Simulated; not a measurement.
Species: neutral nobelium. Configuration: [Rn] 5f14 7s2.

Method: Dirac Kohn-Sham, BLYP, spin-unpolarised, spherical densities, finite nucleus; Fermi nuclear charge, rms radius 5.9 fm (estimated from 0.836 A^(1/3) + 0.57 fm); computed with a radial shooting solver on a logarithmic mesh with Libxc functionals.

Energy parts (eV):
total: -1000323.32
kinetic: 1306535.14
electron-nucleus: -2658732.51
Hartree: 367786.94
exchange-correlation: -15912.89

Orbitals (lengths in bohr, moments of r in powers of bohr; r(90%) holds 90 % of the orbital's charge):
[
 {"orbital": "1s1/2", "occ.": "2", "eigenvalue (eV)": "-149478.5", "r(90%)": "0.0218"},
 {"orbital": "2s1/2", "occ.": "2", "eigenvalue (eV)": "-29077.71", "r(90%)": "0.0764"},
 {"orbital": "2p1/2", "occ.": "2", "eigenvalue (eV)": "-28192.94", "r(90%)": "0.0654"},
 {"orbital": "2p3/2", "occ.": "4", "eigenvalue (eV)": "-21705.46", "r(90%)": "0.0810"},
 {"orbital": "3s1/2", "occ.": "2", "eigenvalue (eV)": "-7568.489", "r(90%)": "0.186"},
 {"orbital": "3p1/2", "occ.": "2", "eigenvalue (eV)": "-7151.363", "r(90%)": "0.178"},
 {"orbital": "3p3/2", "occ.": "4", "eigenvalue (eV)": "-5616.817", "r(90%)": "0.207"},
 {"orbital": "3d3/2", "occ.": "4", "eigenvalue (eV)": "-4960.775", "r(90%)": "0.184"},
 {"orbital": "3d5/2", "occ.": "6", "eigenvalue (eV)": "-4670.664", "r(90%)": "0.191"},
 {"orbital": "4s1/2", "occ.": "2", "eigenvalue (eV)": "-2034.736", "r(90%)": "0.387"},
 {"orbital": "4p1/2", "occ.": "2", "eigenvalue (eV)": "-1838.308", "r(90%)": "0.387"},
 {"orbital": "4p3/2", "occ.": "4", "eigenvalue (eV)": "-1418.051", "r(90%)": "0.441"},
 {"orbital": "4d3/2", "occ.": "4", "eigenvalue (eV)": "-1108.556", "r(90%)": "0.442"},
 {"orbital": "4d5/2", "occ.": "6", "eigenvalue (eV)": "-1034.852", "r(90%)": "0.457"},
 {"orbital": "4f5/2", "occ.": "6", "eigenvalue (eV)": "-626.9406", "r(90%)": "0.448"},
 {"orbital": "4f7/2", "occ.": "8", "eigenvalue (eV)": "-606.2240", "r(90%)": "0.455"},
 {"orbital": "5s1/2", "occ.": "2", "eigenvalue (eV)": "-469.0840", "r(90%)": "0.770"},
 {"orbital": "5p1/2", "occ.": "2", "eigenvalue (eV)": "-386.6299", "r(90%)": "0.797"},
 {"orbital": "5p3/2", "occ.": "4", "eigenvalue (eV)": "-275.8293", "r(90%)": "0.915"},
 {"orbital": "5d3/2", "occ.": "4", "eigenvalue (eV)": "-155.3142", "r(90%)": "1.02"},
 {"orbital": "5d5/2", "occ.": "6", "eigenvalue (eV)": "-139.0640", "r(90%)": "1.06"},
 {"orbital": "5f5/2", "occ.": "6", "eigenvalue (eV)": "-6.7248", "r(90%)": "1.68"},
 {"orbital": "5f7/2", "occ.": "8", "eigenvalue (eV)": "-4.3944", "r(90%)": "1.78"},
 {"orbital": "6s1/2", "occ.": "2", "eigenvalue (eV)": "-63.0351", "r(90%)": "1.73"},
 {"orbital": "6p1/2", "occ.": "2", "eigenvalue (eV)": "-38.4055", "r(90%)": "1.96"},
 {"orbital": "6p3/2", "occ.": "4", "eigenvalue (eV)": "-21.9615", "r(90%)": "2.44"},
 {"orbital": "7s1/2", "occ.": "2", "eigenvalue (eV)": "-4.0688", "r(90%)": "5.62"}
]

The highest occupied level is 7s1/2 at -4.069 eV. The density falls to 0.001 e/bohr^3 at r = 4.95 bohr. Summed over all electrons, <r^2> = 85.13 bohr^2, which gives a Langevin (diamagnetic) susceptibility term of -67.4 x 10^-6 cm^3/mol. The electron density at the nucleus is 1.45e+07 e/bohr^3.

The calculation behind this took 0.17 s of wall time on one thread (processor not recorded).
